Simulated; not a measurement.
Coupled-cluster diagnostics for [closo-2-(vinyl)B5H4]2- (C₂H₇B₅²⁻).

Geometry of the singlet (B3LYP-D4/def2-SVPD):

```xyz
14

B     0.005   -0.130    0.079
B     1.421    0.190   -1.010
B     0.341   -1.070   -1.286
B     1.562    0.172    0.666
B     1.366   -1.357    0.009
C    -1.360    0.242    0.697
C    -2.196    1.313    0.539
H    -1.731   -0.516    1.412
H    -1.947    2.138   -0.141
H    -3.148    1.401    1.079
H     1.999    0.904   -1.826
H    -0.269   -1.633   -2.175
H     2.084    0.764    1.591
H     1.873   -2.418    0.367
```

Correlated methods freeze 7 core orbitals. A multiply charged anion in the gas phase is held together partly by the finite basis.

(1) Estimate the CCSD(T) correlation energy, the shares of MP2 and (T), T1 and the reference's ⟨S²⟩ for: charge -2, singlet, own geometry in def2-SVPD; and the rough time on 4 threads of Arm Neoverse V1 on a shared host.

## Answers

(1) 
```
                           state      basis  correlation (eV)  MP2 share (%)  (T) share (%)     T1  ⟨S²⟩ (pure)  wall time          remarks
charge -2, singlet, own geometry  def2-SVPD           -24.482           90.0            5.1  0.015  0.00 (0.00)       71 s  HOMO above zero
```
Customary marks for T1 are 0.02 (closed shells), 0.045 (open shells) and about 0.05 (3d metals). T1 stays under 0.02 throughout.
